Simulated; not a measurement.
Consider the ligand exchange at a B–O bond: `FBO[SiH3]` + `N=CO` → `O/C=N/BF` + `O[SiH3]`.

Isolated molecules relaxed with PBE0-D4/def2-TZVP; ΔE leaves out vibrations. CCSD(T)/CBS is the MP2 limit (def2-TZVPP, def2-QZVPP) plus CCSD(T) − MP2 in def2-TZVPP, frozen cores. This one scheme is used for every species. DFT in def2-TZVPP. One conformer a species, not always the lowest.

CCSD(T)/CBS gives +62.9 kJ/mol.

Question: Another level gave +53.3 kJ/mol. Which?
A. CCSD/def2-TZVPP
B. PBE0-D4/def2-TZVPP
C. PBE/def2-TZVPP
D. CAM-B3LYP/def2-TZVPP

Answer: B. PBE0-D4 53.3, CAM-B3LYP 58.3, PBE 47.8, CCSD/def2-TZVPP 65.6 kJ/mol.

Largest T1 diagnostic among the species: 0.015.

In def2-TZVPP, CCSD(T) changes the Hartree–Fock value by −7.8 kJ/mol (the triples alone add −1.5 kJ/mol) and MP2 changes it by −11.0 kJ/mol. From PBE to PBE0 (25 % exact exchange), in def2-TZVPP and without D4, ΔE moves by +5.2 kJ/mol.

CCSD(T)/CBS has its own doubt, a few kJ/mol and more with outer-core shells, so smaller differences from it don't rank the levels.

Wall times of runs on species here (6 to 8 atoms): PBE0-D4/def2-TZVPP single point (4 runs), 0.85 to 3.4 s each; CCSD(T)/def2-QZVPP single point, 9.2 min. They ran on 2 threads of AMD EPYC 7R13 or Arm Neoverse V2 (where recorded). Some hosts were shared with other jobs. The program was a development build.
